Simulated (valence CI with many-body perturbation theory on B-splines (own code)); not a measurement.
# Rf: what the settings do

Calculated by relativistic CI+MBPT: four valence electrons over a frozen Dirac-Fock core [Rn] 5f14, radial functions for each j: 6 s, 6 p, 5 d, 5 f, 1 g, with the one-electron correlation potential Σ1, the two-electron term Σ2, the three-electron term Σ3, Breit, model QED; selected CI, second order for the rest, scaled by the run's own slope (own B-spline code, finite nucleus).

For open d shells near neutrality this method errs by about 400 cm⁻¹ on average, and by 1,000 to 3,000 in the worst levels.

The reference run has the lowest level (6d3/2^2 7s^2) J=2 and an ionisation energy of 6.13812 eV. Its largest variational space holds 10000 state functions.

Levels are named by their leading jj configuration (3d3/2^4 stands for four electrons in 3d with j = 3/2), which in mixed levels can hold well under half, so a name can repeat and another be missing.

Changed runs:
A. correlating orbitals by l 3 3 3 3 1 → 2 1 2 2 3
B. highest l in the core sums 6 → 3
C. hole-hole ladder in Σ2 on → off
D. correlating orbitals by l 3 3 3 3 1 → 0 0 0 0 0 (bad on purpose)

Excitation energies of the reference run in cm⁻¹, and shifts in cm⁻¹:

```
                 Level  Reference         A         B         C         D
(6d3/2 7s^2 7p1/2) J=2       3090       +89     +1859       -69      -463
(6d3/2 6d5/2 7s^2) J=3       4667      +6.1       +93       -27      +145
    (6d3/2^2 7s^2) J=0       4951       +36       -22       +50       +65
(6d3/2 6d5/2 7s^2) J=2       7249       +10      -126       +67      -0.4
(6d3/2 6d5/2 7s^2) J=4       8172      -3.0       +96       -18      +480
(6d3/2 6d5/2 7s^2) J=1       8227       +26      -189       +66      -529
(6d3/2 7s^2 7p1/2) J=1       8801       +87     +2159       -65      +966
(6d5/2 7s^2 7p1/2) J=2      11550       +87     +1901       -68      -116
(6d5/2 7s^2 7p1/2) J=3      11719       +88     +1718       -69      -163
    (6d5/2^2 7s^2) J=2      13190       +16      -112      +113      +268
    (6d5/2^2 7s^2) J=4      13743       -35      -9.4       +37     +1414
(6d3/2 7s^2 7p3/2) J=2      15004       +77     +1837       -67      +319
Ionisation energy (eV)    6.13812  +0.00452  +0.30838  -0.00923  +0.20048
```

Cost: 4 timed runs behind this took 50 to 82 s of wall time each, on one thread of Intel Xeon 6975P-C (Granite Rapids). The hosts were shared, so the times are rough.
